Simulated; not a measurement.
Values are calculated unless marked as measured or tabulated.
Q: Numerical settings for neutral darmstadtium, [Rn] 5f14 6d9 7s1. Level of theory: Dirac Kohn-Sham, PBE, spin-unpolarised, spherical densities, point nucleus; open shells fill j = l - 1/2 first (a radial shooting solver on a logarithmic mesh with Libxc functionals). The defaults (mesh step 0.008 in ln r, mesh end at 40 bohr or more with all orbitals vanishing there, Anderson mixing 0.5 over 9 steps, residual threshold near 1e-9 with the energy settled to 1e-9 hartree or 1e-11 of itself, here a cap of 58 iterations) give E = -45194.652 hartree and 6d5/2 at -4.788 eV in 15 iterations. Run on one thread of a shared host, so times are rough (Arm Neoverse V2): 0.22 s of CPU time, 0.22 s wall, 15 iterations on 2728 mesh points. One setting is changed at a time: mesh step in ln r 0.005; mesh step in ln r 0.05; mesh step in ln r 0.03; mesh end (bohr) 400; mesh end (bohr) 1; residual threshold 1e-13; residual threshold 1e-16; mixing 2.5; linear mixing, mixing 0.05; linear mixing, mixing 0.5; mixing history 20; iteration cap 3. Which runs fail to converge, and which converge to a wrong energy?

A: Not converged within the cap: residual threshold 1e-16; linear mixing, mixing 0.05; iteration cap 3. Settled on a wrong energy, with an occupied level pushed above zero by the early mesh end: mesh end (bohr) 1 (+504 hartree). Apart from these: no run marked as converged misses the energy by more than 1 mhartree.
